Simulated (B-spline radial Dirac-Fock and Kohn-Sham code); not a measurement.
These are calculated numbers from an atomic code on a B-spline grid; the model is Dirac-Fock (average of configuration) total-energy differences with a finite nucleus, the Breit interaction including its frequency dependence, and self-energy and vacuum-polarisation corrections. Free neutral atoms.

Question: Order these X-ray lines by photon energy, lowest first.
A. Rh Lη
B. Zr Lβ6
C. Md Mζ2
D. Sr Lγ5
E. Ag Lβ1
F. Re Mα2

Answer: F (1842.5 eV), D (1966.0 eV), B (2167.5 eV), A (2517.1 eV), C (3065.3 eV), E (3152.1 eV).
